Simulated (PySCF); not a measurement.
Al(Cl)2(Me)(NH3) (CH₆AlCl₂N), SMILES N.[CH3][Al]([Cl])[Cl] (of its parts, which are bonded in the computed structure), neutral, multiplicity 1. Atoms are numbered in the order given.

```xyz
11

Al     0.1333    -0.3042     0.0000
Cl     0.2914     0.8571     1.7979
Cl     0.2914     0.8571    -1.7979
C      0.8771    -2.1025     0.0000
H      1.9789    -2.0649     0.0000
H      0.5789    -2.6773    -0.8929
H      0.5789    -2.6773     0.8929
N     -1.8960    -0.5122     0.0000
H     -2.2720    -0.0439    -0.8273
H     -2.2720    -0.0439     0.8273
H     -2.2244    -1.4788     0.0000
```

Geometry optimised at PBE0-D3(BJ)/def2-SVP. The structure was generated by enumeration; whether it is a known compound was not checked.

These are PBE/def2-TZVP (PySCF) values and carry that method's errors.

ESP charges are fitted to the potential on shells at 1.4 to 2.0 van der Waals radii. Atomic charges (e):

```tsv
atom	Löwdin	ESP fit	meta-Löwdin	IAO	Mulliken
Al1	-0.87	0.67	0.75	0.91	0.45
Cl2	0.23	-0.34	-0.39	-0.41	-0.31
Cl3	0.23	-0.34	-0.39	-0.41	-0.31
C4	-0.50	-0.64	-0.67	-0.83	-0.58
H5	0.14	0.15	0.14	0.17	0.14
H6	0.14	0.13	0.12	0.15	0.13
H7	0.14	0.13	0.12	0.15	0.13
N8	-0.05	-0.82	-0.50	-0.64	-0.49
H9	0.19	0.35	0.27	0.31	0.28
H10	0.19	0.35	0.27	0.31	0.28
H11	0.18	0.38	0.26	0.30	0.28
```
